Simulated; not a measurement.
CN, charge +1, singlet, geometry from GFN2-xTB (a state made from the parent by changing its charge).

The program was given this input:
Input:
```yaml
crystal:
  periodic: [false, false, false]
  atoms:
    - {symbol: C, position_ang: [-0.00000000, -0.00000000, -0.59337256]}
    - {symbol: N, position_ang: [0.00000000, 0.00000000, 0.50860505]}
basis:
  gaussian:
    orbitals: STO-3G
hamiltonian:
  xc: cam_b3lyp
total_charge: 1
```

What does this run give for the number of basis functions, total energy?


```yaml
number_of_basis_functions: 10
total_energy: -90.8925 Eh
```
